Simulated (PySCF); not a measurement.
## Spinor energies of Am(58+) (americium, charge +58)

Start: [Kr] 4d1; 4d3/2 filled at m_j = +3/2. Calculated with PySCF 2.14 in an uncontracted even-tempered set (16 s from 9.9 bohr⁻², ratio 2.8; 14 p from 13 bohr⁻², ratio 2.8; 9 d from 13 bohr⁻², ratio 2.8; 3 f from 46 bohr⁻², ratio 3): generalised Hartree-Fock with the X2C-1e Hamiltonian and a Gaussian nucleus; one run each with spin-orbit coupling (SO) switched off, then screened by Boettger's factors.

```json
{"spinor shell": "1s1/2", "electrons": "2", "ε, spin-free (eV)": "-129144.5", "ε, screened SO (eV)": "-129044.4", "weight of nominal j (screened SO)": "1.000", "rms radius, screened SO (bohr)": "0.0145"}
{"spinor shell": "2s1/2", "electrons": "2", "ε, spin-free (eV)": "-27327.3", "ε, screened SO (eV)": "-27293.7", "weight of nominal j (screened SO)": "1.000", "rms radius, screened SO (bohr)": "0.0589"}
{"spinor shell": "2p1/2", "electrons": "2", "ε, spin-free (eV)": "-23109.3", "ε, screened SO (eV)": "-26449.4", "weight of nominal j (screened SO)": "1.000", "rms radius, screened SO (bohr)": "0.0492"}
{"spinor shell": "2p3/2", "electrons": "4", "ε, spin-free (eV)": "-23109.3", "ε, screened SO (eV)": "-21946.4", "weight of nominal j (screened SO)": "1.000", "rms radius, screened SO (bohr)": "0.0591"}
{"spinor shell": "3s1/2", "electrons": "2", "ε, spin-free (eV)": "-9403.7", "ε, screened SO (eV)": "-9391.3", "weight of nominal j (screened SO)": "1.000", "rms radius, screened SO (bohr)": "0.149"}
{"spinor shell": "3p1/2", "electrons": "2", "ε, spin-free (eV)": "-8213.5", "ε, screened SO (eV)": "-9018.4", "weight of nominal j (screened SO)": "1.000", "rms radius, screened SO (bohr)": "0.141"}
{"spinor shell": "3p3/2", "electrons": "4", "ε, spin-free (eV)": "-8213.5", "ε, screened SO (eV)": "-7921.4", "weight of nominal j (screened SO)": "1.000", "rms radius, screened SO (bohr)": "0.160"}
{"spinor shell": "3d3/2", "electrons": "4", "ε, spin-free (eV)": "-7232.0", "ε, screened SO (eV)": "-7359.8", "weight of nominal j (screened SO)": "1.000", "rms radius, screened SO (bohr)": "0.137"}
{"spinor shell": "3d5/2", "electrons": "6", "ε, spin-free (eV)": "-7232.0", "ε, screened SO (eV)": "-7137.1", "weight of nominal j (screened SO)": "1.000", "rms radius, screened SO (bohr)": "0.142"}
{"spinor shell": "4s1/2", "electrons": "2", "ε, spin-free (eV)": "-4398.6", "ε, screened SO (eV)": "-4394.2", "weight of nominal j (screened SO)": "1.000", "rms radius, screened SO (bohr)": "0.312"}
{"spinor shell": "4p1/2", "electrons": "2", "ε, spin-free (eV)": "-3968.1", "ε, screened SO (eV)": "-4235.7", "weight of nominal j (screened SO)": "1.000", "rms radius, screened SO (bohr)": "0.303"}
{"spinor shell": "4p3/2", "electrons": "4", "ε, spin-free (eV)": "-3968.1", "ε, screened SO (eV)": "-3869.4", "weight of nominal j (screened SO)": "1.000", "rms radius, screened SO (bohr)": "0.329"}
{"spinor shell": "4d3/2", "electrons": "1", "ε, spin-free (eV)": "-3599.3", "ε, screened SO (eV)": "-3641.9", "weight of nominal j (screened SO)": "1.000", "rms radius, screened SO (bohr)": "0.314"}
```

```json
{"quantity": "E (hartree)", "spin-free": "-27666.97291", "screened SO": "-27775.10579"}
{"quantity": "M_J", "spin-free": "3/2", "screened SO": "3/2"}
{"quantity": "⟨J²⟩", "spin-free": "4.147", "screened SO": "3.750"}
{"quantity": "⟨L²⟩", "spin-free": "6.001", "screened SO": "6.251"}
{"quantity": "⟨S²⟩", "spin-free": "0.750", "screened SO": "1.000"}
```

Each row is a mean over spinors that exchange with the open shell spreads.

Breit and QED terms are absent; they matter most for the inner s and p1/2 levels.

Densities and radii are taken from the X2C orbitals without a picture-change correction, which distorts them close to the nucleus.

Without spin-orbit coupling the j labels of p, d and f shells carry no meaning; the spin-free column gives the mean over the occupied spinors of each nl shell, and its ⟨J²⟩ belongs to a mixture of degenerate components.
